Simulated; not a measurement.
Coupled-cluster diagnostics for SiEt2(OEt)2 (C8H20O2Si).

Geometry of the singlet (PBE-D4/def2-SVP):

```csv
atom,x (Å),y (Å),z (Å)
Si1,0.0629,-0.1805,0.2708
C2,0.0250,-0.1804,2.1550
C3,0.8355,0.9378,2.8295
H4,0.3546,-1.1812,2.5141
H5,-1.0485,-0.1007,2.4375
H6,0.7098,0.9300,3.9321
H7,1.9216,0.8453,2.6225
H8,0.5190,1.9323,2.4563
C9,1.6210,-0.9261,-0.5011
C10,2.9299,-0.2033,-0.1484
H11,1.4619,-0.9292,-1.6028
H12,1.6786,-1.9999,-0.2133
H13,3.7994,-0.6250,-0.6943
H14,2.8748,0.8777,-0.3928
H15,3.1596,-0.2765,0.9347
O16,-0.1054,1.4294,-0.1747
C17,-0.2257,1.8757,-1.5209
C18,-0.5396,3.3625,-1.5292
H19,0.7227,1.6835,-2.0799
H20,-1.0292,1.3066,-2.0440
H21,-0.6321,3.7410,-2.5675
H22,-1.4917,3.5603,-0.9967
H23,0.2623,3.9329,-1.0181
O24,-1.2881,-0.9723,-0.3623
C25,-1.5690,-2.3570,-0.2480
C26,-2.9037,-2.6585,-0.9111
H27,-0.7628,-2.9662,-0.7257
H28,-1.6031,-2.6655,0.8258
H29,-3.1495,-3.7373,-0.8357
H30,-3.7150,-2.0773,-0.4285
H31,-2.8752,-2.3782,-1.9834
```

Correlated methods freeze 15 core orbitals.

Task: Estimate the CCSD(T) correlation energy, the shares of MP2 and (T), T1 and the reference's ⟨S²⟩ for: charge 0, singlet, own geometry in def2-SVP; and the rough time on 2 threads of AMD EPYC 7R13 on a shared host and a share (18 GiB) of an NVIDIA H100 80GB HBM3.

Result: 
| state | basis | correlation (eV) | MP2 share (%) | (T) share (%) | T1 | ⟨S²⟩ (pure) | wall time |
| --- | --- | --- | --- | --- | --- | --- | --- |
| charge 0, singlet, own geometry | def2-SVP | -48.875 | 90.0 | 2.8 | 0.010 | 0.00 (0.00) | 22 s |
Customary marks for T1 are 0.02 (closed shells), 0.045 (open shells) and about 0.05 (3d metals). T1 stays under 0.02 throughout.
